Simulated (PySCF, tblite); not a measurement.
Isomers of C2H9FSi2. Method: GFN2-xTB as coded in tblite; computed harmonic values from a numerical Hessian at the method's own geometry, unscaled. This tight-binding method is rough: wavenumbers can miss measured ones by several per cent, in bad cases by 10 to 20. Modes of hydrogen on silicon can be 10 to 20 % off. One conformer each.

Electronic energies: PBE0/pcSseg-1 single points on the GFN2-xTB geometries (PySCF, gas phase).

```tsv
SMILES	electronic energy, lowest = 0 (kJ/mol)
C[Si](C)(F)[SiH3]	0.0
C[C@H]([SiH3])[SiH2]F	65.6
FCC[SiH2][SiH3]	236.2
```

Problem. How do GFN2-xTB zero-point energies change the relative energies?

Solution. 
```csv
SMILES,ZPE (kJ/mol),of it from modes above 1550 cm⁻¹,electronic (kJ/mol),"with ZPE, lowest = 0 (kJ/mol)",lowest mode (cm⁻¹),rings
C[Si](C)(F)[SiH3],262.2,149.0,0.0,0.0,21,0
C[C@H]([SiH3])[SiH2]F,256.5,139.8,65.6,59.8,52,0
FCC[SiH2][SiH3],254.6,137.2,236.2,228.6,42,0
```

The zero-point energies span 7.6 kJ/mol, from `FCC[SiH2][SiH3]` to `C[Si](C)(F)[SiH3]`. The order is unchanged.

Problem. And how do the electronic energies of GFN2-xTB itself compare?

Solution. `C[Si](C)(F)[SiH3]` 43.3; `C[C@H]([SiH3])[SiH2]F` 0.0; `FCC[SiH2][SiH3]` 194.8 kJ/mol, lowest = 0. Against the energies above, taken from the same isomer `C[Si](C)(F)[SiH3]`, the largest difference is 108.9 kJ/mol.

Wall time of the runs with 14 atoms in the input: PBE0/pcSseg-1 NMR shielding in PySCF (3 runs), 21 to 30 s each. They ran on one thread of Arm Neoverse N1 or Arm Neoverse V1. The times give a sense of scale. The hosts were shared with other jobs.
